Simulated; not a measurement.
Gd3+, 61 electrons, occupied as [Xe] 4f7.

All-electron calculation, scalar-relativistic Kohn-Sham, PBE, spin-polarised, spherical densities, finite nucleus; open shells are filled with parallel spins first (spin-orbit coupling, left out, can overturn this in heavy ions); Fermi nuclear charge, rms radius 5.1569 fm. Program: a radial shooting solver on a logarithmic mesh with Libxc functionals.

Energy parts (hartree):
total: -11269.1888
kinetic: 12099.0622
electron-nucleus: -27433.0302
Hartree: 4313.0554
exchange-correlation: -248.2762

Orbitals (lengths in bohr, moments of r in powers of bohr):
orbital  occ.  eigenvalue (hartree)      <r>
1s up       1             -1841.857  0.02191
1s down     1             -1841.857  0.02191
2s up       1             -304.8686  0.09329
2s down     1             -304.8669  0.09328
2p up       3             -271.4229  0.08237
2p down     3             -271.4217  0.08237
3s up       1             -68.31659   0.2445
3s down     1             -68.21983   0.2443
3p up       3             -57.95239   0.2431
3p down     3             -57.85608   0.2428
3d up       5             -44.25483   0.2213
3d down     5             -44.18108   0.2210
4s up       1             -14.56782   0.5530
4s down     1             -14.34135   0.5530
4p up       3             -11.15177   0.5854
4p down     3             -10.92684   0.5855
4d up       5              -6.42435   0.6360
4d down     5              -6.20167   0.6371
5s up       1              -2.78814    1.315
5s down     1              -2.67265    1.338
5p up       3              -1.93832    1.516
5p down     3              -1.85305    1.549
4f up       7              -1.30809   0.8400
4f down     0              -1.10942   0.8817

The highest occupied level is 4f up at -35.595 eV. The density falls to 0.001 e/bohr^3 at r = 3.25 bohr. Spin moment in Bohr magnetons: 7. The electron density at the nucleus is 6.582e+05 e/bohr^3 (large components only). Summed over all electrons, <r^2> = 35.13 bohr^2, which gives a Langevin (diamagnetic) susceptibility term of -27.8 x 10^-6 cm^3/mol. The spin density at the nucleus is 1.50 e/bohr^3 (1s 0.02, 2s -0.95, 3s -16.74, 4s 2.35, 5s 16.83).

The calculation behind this took 0.26 s on one thread (processor not recorded).
